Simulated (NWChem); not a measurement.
|  | SMILES | formula | geometry optimised at |
|---|---|---|---|
| A | [Br][Cd][I] | CdIBr | PBE-D3(BJ)/def2-SVP |
| B | OB(I)I | BHOI2 | PBE-D3(BJ)/def2-SVP |
| C | [NH2][Ga]([Cl])[Cl] | GaNH2Cl2 | PBE0/def2-SVP |
| D | [OH][Be][SiH3] | BeSiH4O | PBE0/def2-SVP |

Question: Rank by dipole moment, lowest first, as NWChem gives it at B97-D/def2-TZVP; def2 core potentials past Kr. Flexible species stand in one conformer each, which need not be the lowest.

Answer: A (0.65 D), B (1.63 D), D (2.37 D), C (2.72 D)
